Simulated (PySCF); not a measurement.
Substituent chemical shifts

Parent skeleton `[CH2:1]1[CH2:2][GeH2:3][CH2:4]1`; one hydrogen on atom 3 is replaced by X. Hydrogens on one atom are averaged.

[PySCF 2.14: PBE0-D3(BJ)/def2-SVP geometry; σ from GIAO-PBE0/pcSseg-1; single conformer; relativity neglected; equivalent nuclei averaged; isolated molecule]

Shifts are taken against calculated references (same method and geometry level): TMS for ¹³C and ¹H; ⁷³Ge against GeMe4.

Parent (X = H): C1 27.0, C2/C4 17.7, Ge3 -104.6, H(C1) 2.26, H(C2)/H(C4) 1.56, H(Ge3) 4.85 ppm. Effects are Δδ = δ(X) − δ(H), positive for deshielding.

Task: Order these by the shift of H(Ge3), most shielded first.
A. X = BF2
B. X = vinyl
C. X = COOH

Result: A (-0.19 ppm), B (+0.10 ppm), C (+0.66 ppm).

Task: Order these by the shift of H(C1), most shielded first.
A. X = BF2
B. X = COOH
C. X = vinyl

Result: C (-0.14 ppm), A (+0.13 ppm), B (+0.29 ppm).

Time and hardware: 4 timed runs behind this (PBE0/pcSseg-1 NMR shielding; inputs of 12 to 16 atoms) needed 14 to 58 s of wall time each, on one thread of various Arm Neoverse processors. The hosts were shared with other jobs, which can slow a run.
